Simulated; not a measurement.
Polarisabilities and homonuclear dispersion coefficients (atomic units). All-electron calculation, scalar-relativistic Kohn-Sham, exchange-only LDA, spin-polarised, spherical densities, finite nucleus; open shells are filled with parallel spins first (spin-orbit coupling, left out, can overturn this in heavy ions); Fermi nuclear charge, rms radius of each element as measured or else 0.836 A^(1/3) + 0.57 fm. Program: a radial shooting solver on a logarithmic mesh with Libxc functionals. Response by self-consistent Sternheimer equations with the Hartree and adiabatic exchange-only LDA kernel, the relativistic mass of each level held fixed and spin-orbit coupling left out. For heavy and open-shell atoms this level of theory can miss by tens of per cent. "Uncoupled" leaves out the induced potential. Quadrupole and octupole values are given only where no p, d or f shell is open.

species  configuration  alpha1 (bohr^3)  alpha1, uncoupled  alpha2 (bohr^5)  alpha3 (bohr^7)     C6    C8  recommended alpha1
Zr        [Kr] 4d2 5s2            126.8              262.3                -                -   1759     -          112 +/- 13
Rh        [Kr] 4d8 5s1            56.91              96.65                -                -  513.9     -           66 +/- 10
Ni        [Ar] 3d8 4s2            47.86              87.99                -                -  384.7     -            49 +/- 3
Pb2+              [Hg]            13.24              26.21            46.70            381.7  92.46  1820                   -
Pu        [Rn] 5f6 7s2            162.7              359.7                -                -      -     -          132 +/- 20
Mn+       [Ar] 3d5 4s1            27.05              39.08                -                -  142.0     -                   -

Recommended values: Schwerdtfeger and Nagle, table of static dipole polarisabilities (2023 update), measured or computed.

Run times: 6 timed runs behind this took 1.3 to 4.6 s of wall time each (median 2.4 s), on one thread (processor not recorded).
